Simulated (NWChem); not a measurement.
# CH$_{5}$AlF$_{2}$O; SMILES of its parts O.[CH3][Al]([F])[F]

```xyz
10

Al    -0.0008    -0.1616     0.1370
F      1.4031     0.5899     0.6924
F     -1.4146     0.5811     0.6789
C      0.0071    -2.0486    -0.2925
H      0.9031    -2.3359    -0.8659
H     -0.8779    -2.3398    -0.8809
H      0.0007    -2.6591     0.6255
O      0.0034     0.9675    -1.5075
H     -0.7750     1.5377    -1.4033
H      0.7768     1.5431    -1.3957
```
Atoms are numbered in this order, from 1.

Level: PBE0/def2-SVP (NWChem), optimised geometry, unscaled harmonic frequencies. 

| frequency (cm⁻¹) | IR intensity (km/mol) |
|---|---|
| 75 | 0.2 |
| 118 | 0.0 |
| 134 | 10.6 |
| 179 | 0.2 |
| 242 | 105.8 |
| 251 | 41.5 |
| 287 | 68.6 |
| 428 | 47.3 |
| 572 | 198.3 |
| 616 | 47.5 |
| 638 | 3.5 |
| 671 | 122.4 |
| 684 | 16.1 |
| 819 | 173.1 |
| 898 | 178.2 |
| 1222 | 39.1 |
| 1426 | 1.3 |
| 1428 | 1.9 |
| 1614 | 92.4 |
| 3052 | 2.1 |
| 3151 | 4.8 |
| 3157 | 6.2 |
| 3778 | 89.5 |
| 3867 | 197.7 |

```yaml
zero_point_energy: 41.9 kcal/mol
thermal correction to the enthalpy at 298.15 K (with zero-point energy): 47.6 kcal/mol
heat capacity Cv: 26.6 cal/(mol K)
entropy at 298.15 K and 1 atm (symmetry number 1): 87.0 cal/(mol K)
dipole_moment: 3.66 D
```

Rigid rotor and harmonic oscillator; modes under 100 cm⁻¹ make the entropy uncertain.
